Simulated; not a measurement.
CH₆BrSi₂ (`C[Si]([SiH3])Br`) radical. Charge 0, multiplicity 2.

```xyz
10

C    -1.545   -0.182   -0.871
Si    0.285    0.219   -0.880
Si    1.252    0.491    1.230
Br    1.368   -1.438   -1.928
H    -2.096    0.611   -0.360
H    -1.726   -1.127   -0.352
H    -1.925   -0.270   -1.891
H     2.697    0.792    1.061
H     1.100   -0.728    2.073
H     0.589    1.633    1.917
```

Task: What are the harmonic wavenumbers in cm⁻¹ at PBE0-D4/def2-TZVP (finite differences of forces, unscaled)? (An estimate is asked.)

Result: The calculation gave: 92, 100, 141, 150, 170, 351, 458, 499, 510, 707, 763, 792, 866, 930, 933, 1260, 1434, 1441, 2200, 2217, 2238, 3043, 3129, 3143.

Task: Is this a minimum?

Result: Yes, all 24 modes are real.

Task: Give the ideal-gas thermochemistry at 298.15 K and 1 bar (rigid rotor, harmonic oscillator; point group C1, symmetry number 1).

Result: Zero-point energy 164.9 kJ/mol; H(298) − E = 187.7 kJ/mol; entropy 377.8 J/(mol·K), of which translation 171.7, rotation 119.2, vibration 81.2, electronic 5.8; G(298) − E = 75.1 kJ/mol. Modes under 100 cm⁻¹ are hindered rotations or soft bends, so the harmonic entropy is rough.

Task: And at 400, 500, 600, 800 and 1000 K?

Result: 
| T (K) | H − E (kJ/mol) | S (J/mol/K) | G − E (kJ/mol) |
| --- | --- | --- | --- |
| 400 | 200.2 | 413.6 | 34.7 |
| 500 | 213.9 | 444.3 | -8.2 |
| 600 | 229.0 | 471.6 | -54.0 |
| 800 | 262.0 | 519.0 | -153.2 |
| 1000 | 298.1 | 559.2 | -261.1 |

Task: Rotational constants (cm⁻¹)?

Result: 0.1165, 0.04792, 0.0359.

Wall times of runs on this molecule (10 atoms): PBE0-D4/def2-TZVP relaxation, 20 s; PBE0-D4/def2-TZVP vibrational analysis, 63 s. They ran on one NVIDIA H100 GPU, with 2 threads of AMD EPYC 7R13. The hosts and some GPUs were shared with other jobs. The program was a development build.
